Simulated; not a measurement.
`[NH2][Sc]([O][SiH3])[O][SiH3]` + `CSCS` → `CSCS[SiH3]` + `[NH2][Sc]([OH])[O][SiH3]`  (ligand exchange at the Si–O bond)

Isolated molecules relaxed with PBE0-D4/def2-TZVP; ΔE leaves out vibrations. CCSD(T)/CBS adds triple-zeta CCSD(T) − MP2 to the extrapolated MP2 energy (def2 sets, frozen cores). DFT in def2-TZVPP. B3LYP here is the variant with VWN-RPA as its local correlation; programs differ in this. HSE06 is defined as in plane-wave codes. For Sc outer-core shells are correlated without core-valence functions, which leaves a few kJ/mol of doubt a bond. Scalar relativity is left out up to krypton. One conformer a species, not always the lowest.

| level | ΔE (kJ/mol) | difference from CCSD(T)/CBS |
| --- | --- | --- |
| LDA (SPW92) | 35.6 | -18.3 |
| PBE-D4 | 36.5 | -17.4 |
| revPBE-D4 | 34.2 | -19.7 |
| BLYP-D4 | 49.1 | -4.8 |
| r2SCAN-D4 | 49.5 | -4.4 |
| PBE0-D4 | 42.0 | -11.9 |
| B3LYP-D4 | 53.5 | -0.4 |
| r2SCANh-D4 | 50.2 | -3.7 |
| HSE06-D4 | 42.2 | -11.7 |
| BHLYP-D4 | 60.8 | 6.9 |
| CAM-B3LYP-D4 | 59.5 | 5.6 |
| ωB97X-V | 52.1 | -1.8 |
| ωB97M-V | 49.9 | -4.0 |
| B2PLYP | 60.5 | 6.6 |
| PBE-QIDH | 50.7 | -3.2 |
| PBE | 42.5 | -11.4 |
| revPBE | 46.5 | -7.4 |
| BLYP | 61.7 | 7.8 |
| r2SCAN | 50.7 | -3.2 |
| PBE0 | 47.3 | -6.6 |
| B3LYP | 63.5 | 9.6 |
| r2SCANh | 51.6 | -2.3 |
| r2SCAN0 | 52.8 | -1.1 |
| HSE06 | 47.2 | -6.7 |
| BHLYP | 69.5 | 15.6 |
| CAM-B3LYP | 65.0 | 11.1 |
| RPA@PBE/def2-TZVPP | 60.8 | 6.9 |
| HF/def2-SVP | 78.9 | 25.0 |
| MP2/def2-SVP | 60.3 | 6.4 |
| CCSD/def2-SVP | 65.1 | 11.2 |
| MP2/def2-TZVPP | 51.9 | -2.0 |
| SCS-MP2/def2-TZVPP | 60.6 | 6.7 |
| CCSD/def2-TZVPP | 61.8 | 7.9 |
| CCSD(T)/def2-TZVPP | 56.9 | 3.0 |
| HF/def2-QZVPP | 86.8 | 32.9 |
| MP2/def2-QZVPP | 51.2 | -2.7 |
| SCS-MP2/def2-QZVPP | 59.8 | 5.9 |
| HF/CBS(def2) | 87.2 | 33.3 |
| MP2/CBS(def2) | 49.0 | -4.9 |
| CCSD/CBS(def2) | 58.8 | 4.9 |
| CCSD(T)/CBS | 53.9 | 0 |

Largest T1 diagnostic among the species: 0.015.

From BLYP to BHLYP (50 % exact exchange), in def2-TZVPP and without D4, ΔE moves by +7.8 kJ/mol. The D4 term adds −10.0 kJ/mol with B3LYP and −5.3 kJ/mol with PBE0; it sums over pairs of atoms, weighted by their polarisabilities, and B3LYP, whose exchange is more repulsive, gets the larger term.

CCSD(T)/CBS has its own doubt, a few kJ/mol and more with outer-core shells, so smaller differences from it don't rank the levels.

Wall times of runs on species here (10 to 14 atoms): revPBE-D4/def2-TZVPP single point (4 runs), 2.1 to 6.5 s each on 2 to 4 threads, plus one NVIDIA H100 GPU for 2 of the runs; CAM-B3LYP-D4/def2-TZVPP single point (4 runs), 4.9 to 7 s each on 2 to 4 threads, plus one NVIDIA H100 GPU for 2 of the runs; wB97X-V/def2-TZVPP single point (4 runs), 5.5 to 14 s each on 2 to 4 threads, plus one NVIDIA H100 GPU for 2 of the runs; PBE0-D4/def2-TZVP vibrational analysis (4 runs), 63 s to 3.7 min each on 2 to 4 threads, plus one NVIDIA H100 GPU for 2 of the runs. They ran on AMD EPYC 7R13 or Arm Neoverse V1 (where recorded). Some hosts and some GPUs were shared with other jobs. The program was a development build.
